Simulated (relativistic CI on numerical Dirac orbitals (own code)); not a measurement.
## Electric-dipole transitions in Md⁷⁸⁺

Computed by Dirac-Coulomb-Breit CI, orbitals from a KLI potential per configuration, model QED (radiative potential, 1s self-energy scaled to tabulated hydrogen-like ionisation energies), unscaled Slater integrals (own radial code, finite nucleus).

Configurations in the expansion (outside the closed core [Ne]): 3s2.3p6.3d5, 3s2.3p5.3d6, 3s2.3p4.3d7, 3s.3p6.3d6, 3p6.3d7, 3s.3p5.3d7, 3s2.3p6.3d4.4s, 3s2.3p6.3d4.4p, 3s2.3p4.3d6.4s, 3s2.3p6.3d4.4d, 3s2.3p5.3d5.4s, 3s2.3p4.3d6.4p, 3s2.3p6.3d4.4f, 3s2.3p5.3d5.4p, 3s2.3p6.3d3.4s2, 3s.3p5.3d6.4s, 3s2.3p6.3d3.4s.4p, 3s.3p5.3d6.4p, 3s.3p6.3d5.4s, 3s2.3p5.3d4.4s2. Levels of other configurations are missing.

```
λ vac (Å)                      Lower                       Upper   A (s⁻¹)  log gf  S velocity/length
   5.7950   3s2.3p6.3d5 4G_11/2 [12]   3s2.3p5.3d6 2G°_9/2 [279]  3.06e+13    0.19               0.89
   5.8194    3s2.3p6.3d5 2G_7/2 [20]   3s2.3p5.3d6 2F°_5/2 [281]  4.77e+13    0.16               0.90
   5.8261   3s2.3p6.3d5 2I_13/2 [15]  3s2.3p5.3d6 2H°_11/2 [277]  5.90e+13    0.56               0.88
   5.8495  3s2.3p5.3d6 2I°_13/2 [55]   3s2.3p4.3d7 4G_11/2 [346]  6.47e+13    0.60               0.90
   5.8516  3s2.3p5.3d6 4I°_15/2 [50]   3s2.3p4.3d7 4H_13/2 [343]  7.62e+13    0.74               0.91
   5.8566     3s2.3p6.3d5 6S_5/2 [2]   3s2.3p5.3d6 4D°_7/2 [253]  2.06e+13   -0.07               0.96
   5.8624    3s2.3p6.3d5 2H_11/2 [3]   3s2.3p5.3d6 2G°_9/2 [254]  5.26e+13    0.43               0.89
   5.8670   3s2.3p6.3d5 2H_11/2 [38]  3s2.3p5.3d6 2H°_11/2 [306]  5.55e+13    0.54               0.95
   5.8677   3s2.3p6.3d5 2H_11/2 [38]   3s2.3p5.3d6 2G°_9/2 [305]  5.03e+13    0.41               0.90
   5.8693  3s2.3p5.3d6 2H°_11/2 [65]    3s2.3p4.3d7 2G_9/2 [350]  7.33e+13    0.58               0.92
   5.8728    3s2.3p6.3d5 2G_9/2 [41]   3s2.3p5.3d6 4D°_7/2 [309]  5.54e+13    0.36               0.92
   5.8923     3s2.3p6.3d5 2G_9/2 [6]   3s2.3p5.3d6 2G°_9/2 [254]  2.33e+13    0.08               0.95
   5.8979     3s2.3p6.3d5 2F_7/2 [8]   3s2.3p5.3d6 2D°_5/2 [256]  4.66e+13    0.16               0.92
   5.8990     3s2.3p6.3d5 4G_7/2 [4]   3s2.3p5.3d6 4D°_7/2 [253]  2.36e+13   -0.01               0.95
   5.9198    3s2.3p6.3d5 2H_9/2 [19]   3s2.3p5.3d6 2H°_9/2 [274]  2.64e+13    0.14               0.95
   5.9284     3s2.3p6.3d5 2G_9/2 [6]   3s2.3p5.3d6 4D°_7/2 [253]  2.17e+13   -0.04               0.90
   5.9527   3s2.3p6.3d5 4G_11/2 [12]  3s2.3p5.3d6 2H°_11/2 [266]  1.70e+13    0.04               0.93
   5.9575   3s2.3p6.3d5 2I_13/2 [15]  3s2.3p5.3d6 2I°_13/2 [268]  2.93e+13    0.34               0.93
   5.9748   3s2.3p6.3d5 4G_11/2 [12]   3s2.3p5.3d6 4F°_9/2 [265]  1.75e+13   -0.03               0.89
   6.2299  3s2.3p5.3d6 4H°_13/2 [48]    3s.3p6.3d6 4G_11/2 [317]  3.98e+13    0.44               0.94
   6.2329  3s2.3p5.3d6 4G°_11/2 [28]     3s.3p6.3d6 4F_9/2 [282]  5.48e+13    0.50               0.95
   6.2367   3s2.3p5.3d6 4D°_7/2 [31]     3s.3p6.3d6 4P_5/2 [286]  5.29e+13    0.27               0.97
   6.2442  3s2.3p5.3d6 6F°_11/2 [46]     3s.3p6.3d6 6D_9/2 [312]  5.05e+13    0.47               0.95
   14.310     3s2.3p6.3d5 2F_7/2 [8]    3s2.3p5.3d6 2F°_5/2 [87]  3.92e+12   -0.14               0.87
   14.334     3s2.3p6.3d5 6S_5/2 [2]    3s2.3p5.3d6 4D°_3/2 [76]  4.51e+12   -0.26               0.83
   14.349    3s2.3p6.3d5 2H_11/2 [3]    3s2.3p5.3d6 2G°_9/2 [82]  4.86e+12    0.18               0.76
   14.356     3s2.3p6.3d5 4G_7/2 [4]    3s2.3p5.3d6 2D°_5/2 [81]  5.91e+12    0.04               0.79
   14.390     3s2.3p6.3d5 2G_9/2 [6]    3s2.3p5.3d6 2F°_7/2 [83]  6.80e+12    0.23               0.77
   14.396   3s2.3p6.3d5 4G_11/2 [12]   3s2.3p5.3d6 2H°_9/2 [121]  4.89e+12    0.18               0.78
   14.451   3s2.3p6.3d5 2I_13/2 [15]  3s2.3p5.3d6 2H°_11/2 [123]  6.71e+12    0.40               0.75
   14.464     3s2.3p6.3d5 2D_5/2 [1]    3s2.3p5.3d6 2P°_3/2 [36]  6.33e+12   -0.10               0.79
   14.466    3s2.3p6.3d5 4G_9/2 [14]   3s2.3p5.3d6 2F°_7/2 [120]  4.82e+12    0.08               0.80
   14.490     3s2.3p6.3d5 2D_5/2 [1]    3s2.3p5.3d6 2D°_5/2 [35]  7.39e+12    0.14               0.91
   14.530     3s2.3p6.3d5 2G_9/2 [6]    3s2.3p5.3d6 2G°_9/2 [82]  2.00e+12   -0.20               0.87
   14.646     3s2.3p6.3d5 6S_5/2 [2]    3s2.3p5.3d6 2F°_5/2 [67]  2.37e+12   -0.34               0.88
   14.681   3s2.3p5.3d6 2D°_5/2 [35]    3s2.3p4.3d7 2D_5/2 [155]  1.13e+13    0.34               0.84
   14.687    3s2.3p6.3d5 2H_11/2 [3]    3s2.3p5.3d6 2G°_9/2 [74]  1.79e+12   -0.24               0.78
   14.698    3s2.3p6.3d5 2H_11/2 [3]   3s2.3p5.3d6 2H°_11/2 [72]  5.67e+12    0.34               0.88
   14.724  3s2.3p5.3d6 4G°_11/2 [28]   3s2.3p4.3d7 4G_11/2 [143]  4.43e+12    0.24               0.93
   14.877     3s2.3p6.3d5 2G_9/2 [6]    3s2.3p5.3d6 2G°_9/2 [74]  3.05e+12    0.01               0.94
   14.897     3s2.3p6.3d5 4G_7/2 [4]    3s2.3p5.3d6 4D°_7/2 [68]  2.04e+12   -0.27               0.87
   14.959     3s2.3p6.3d5 2F_7/2 [8]    3s2.3p5.3d6 2G°_7/2 [77]  3.25e+12   -0.06               0.82
   15.031     3s2.3p6.3d5 2D_5/2 [1]    3s2.3p5.3d6 4D°_7/2 [33]  2.15e+12   -0.23               0.93
   15.136   3s2.3p6.3d5 4G_11/2 [12]  3s2.3p5.3d6 4G°_11/2 [106]  2.95e+12    0.09               0.85
   15.160   3s2.3p6.3d5 2I_13/2 [15]  3s2.3p5.3d6 2I°_13/2 [109]  3.22e+12    0.19               0.85
```

Terms are leading LS components. Brackets give the number of a level in order of energy, since labels repeat. The list gives strong lines, with weight on those to low levels, among the lowest 400 of 9879 levels, so that lines to higher ones, which can be the strongest, are missing. Levels whose partners in the same complex of configurations lie outside the list can be far off, and so can their lines. Rates are taken at the computed energies, electric ones in the length gauge. A velocity-to-length ratio far from 1 marks an uncertain rate.

At this charge energies of transitions that change n are usually good to better than 1 %, and those within a shell (Δn = 0) to a few per cent.

LS names give the leading component of a level, which can be under half, so a name can repeat, a term be missing and a line seem to break the LS rules.

Time and hardware: the calculation behind this took 17 s on one thread (processor not recorded).
